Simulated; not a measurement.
# Abstraction of H: SiH2(OH)(SiH3) + GeH(CH3)(SH) → SiH(OH)(SiH3) + GeH2(CH3)(SH)

Species: SiH2(OH)(SiH3) (disilanol), singlet; GeH(CH3)(SH), doublet; SiH(OH)(SiH3), doublet; GeH2(CH3)(SH), singlet. A radical takes H: the energy is the difference in strength between the Si–H bond broken and the Ge–H bond made.

Shapes, held fixed at every level: PBE0-D4/def2-TZVP. Flexible molecules stand in one conformer, not always the lowest. Programs: an electronic-structure code. The zero-point and thermal change to 298 K, harmonic and unscaled (PBE0-D4/def2-TZVP), is -0.4 kJ/mol.

```json
{"level": "SPW92/def2-TZVPP", "kind": "LDA", "ΔH(298 K) (kJ/mol)": "+21.7", "less CCSD(T)/def2-TZVPP": "-1.1", "core time (sum over the molecules)": "17 s"}
{"level": "r2SCAN-D4/def2-TZVPP", "kind": "meta-GGA", "ΔH(298 K) (kJ/mol)": "+23.1", "less CCSD(T)/def2-TZVPP": "+0.3", "core time (sum over the molecules)": "50 s"}
{"level": "B3LYP-D4/def2-TZVPP", "kind": "global hybrid", "ΔH(298 K) (kJ/mol)": "+29.1", "less CCSD(T)/def2-TZVPP": "+6.3", "core time (sum over the molecules)": "49 s"}
{"level": "wB97M-V/def2-TZVPP", "kind": "range-separated hybrid", "ΔH(298 K) (kJ/mol)": "+31.6", "less CCSD(T)/def2-TZVPP": "+8.8", "core time (sum over the molecules)": "2.2 min"}
{"level": "wB97X-V/def2-TZVPP", "kind": "range-separated hybrid", "ΔH(298 K) (kJ/mol)": "+24.4", "less CCSD(T)/def2-TZVPP": "+1.6", "core time (sum over the molecules)": "1.7 min"}
{"level": "MP2/def2-TZVPP", "kind": "perturbation theory", "ΔH(298 K) (kJ/mol)": "+22.8", "less CCSD(T)/def2-TZVPP": "0.0", "core time (sum over the molecules)": "–"}
{"level": "CCSD/def2-SVP", "kind": "coupled cluster or CI", "ΔH(298 K) (kJ/mol)": "+22.2", "less CCSD(T)/def2-TZVPP": "-0.6", "core time (sum over the molecules)": "–"}
{"level": "CCSD(T)/def2-TZVPP", "kind": "coupled cluster or CI", "ΔH(298 K) (kJ/mol)": "+22.8", "less CCSD(T)/def2-TZVPP": "0.0", "core time (sum over the molecules)": "13 min"}
```

The highest level, CCSD(T)/def2-TZVPP, gives ΔH(298 K) = +22.8 kJ/mol; the levels span +21.7 to +31.6. The column of differences is taken from that level and isn't an error. No measured value is set beside it here. Open shells run unrestricted unless RO is named. Relativity is left out for Ge unless named. Correlated rows may include outer-core shells of Ge, which these sets cover unevenly. Core time is wall time times threads, on shared x86 and Arm servers, and rough.

Cost: 32 timed runs behind this (inputs of 8 to 9 atoms) took 0.95 s to 3.1 min of wall time each (median 6 s), on 2 to 4 threads of AMD EPYC 7R13 or Arm Neoverse V1 (where recorded), plus one NVIDIA H100 GPU for 2 of the runs. Of these: CCSD(T)/def2-SVP single point (4 runs), 2 to 8 s each on 2 to 4 threads; r2SCAN-D4/def2-TZVPP single point (4 runs), 3.4 to 6.5 s each on 2 to 4 threads; wB97M-V/def2-TZVPP single point (4 runs), 8 to 14 s each on 2 to 4 threads; PBE0-D4/def2-TZVP vibrational analysis (4 runs), 56 to 91 s each on 2 to 4 threads. This isn't a like-for-like benchmark. Some hosts and some GPUs were shared, and the program was a development build.
